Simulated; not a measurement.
Results of a calculation; reference values are marked as such.
Hf0.5+, 71.5 electrons, occupied as [Xe] 4f14 5d2.5 6s1 (fractional occupations, a model configuration). Level of theory: scalar-relativistic Kohn-Sham, SCAN, spin-unpolarised, spherical densities, finite nucleus; meta-GGA in the generalised Kohn-Sham scheme; Fermi nuclear charge, rms radius 5.347 fm (a radial shooting solver on a logarithmic mesh with Libxc functionals).

Radial electron density D(r) = 4 pi r^2 rho(r):

```
   r/bohr * D(r) (the largest magnitude, 132, reaches the edge; | marks zero)
 0.001501 |    *
 0.001747 |      *
 0.002034 |       *
 0.002368 |         *
 0.002756 |           *
 0.003234 |              *
 0.003765 |                 *
 0.004384 |                     *
 0.005103 |                        *
 0.005941 |                            *
 0.006916 |                                *
 0.008116 |                                   *
 0.009449 |                                      *
    0.011 |                                       *
  0.01281 |                                        *
  0.01491 |                                       *
  0.01735 |                                      *
   0.0202 |                                    *
  0.02371 |                                   *
   0.0276 |                                    *
  0.03213 |                                      *
  0.03741 |                                           *
  0.04355 |                                                *
   0.0507 |                                                    *
  0.05949 |                                                      *
  0.06926 |                                                    *
  0.08063 |                                               *
  0.09387 |                                          *
   0.1093 |                                         *
   0.1272 |                                            *
   0.1493 |                                                *
   0.1738 |                                                *
   0.2023 |                                           *
   0.2355 |                                 *
   0.2742 |                         *
   0.3192 |                        *
   0.3746 |                           *
   0.4361 |                             *
   0.5077 |                          *
    0.591 |                     *
   0.6881 |              *
    0.801 |          *
   0.9325 |       *
    1.094 |     *
    1.274 |    *
    1.483 |  *
    1.727 | *
     2.01 |*
     2.34 |*
    2.746 |*
    3.197 *
    3.721 *
    4.332 *
    5.044 *
    5.872 *
     6.89 *
    8.021 *
    9.338 *
    10.87 *
```

D(r) has 4 maxima, at r = 0.0129, 0.0585, 0.163, 0.436 bohr, and minima at 0.0249, 0.106, 0.309 bohr, inside which lie 1.92, 11.08, 29.83 electrons.

Run time: the run behind this took 0.1 s (wall time) on one thread (processor not recorded).
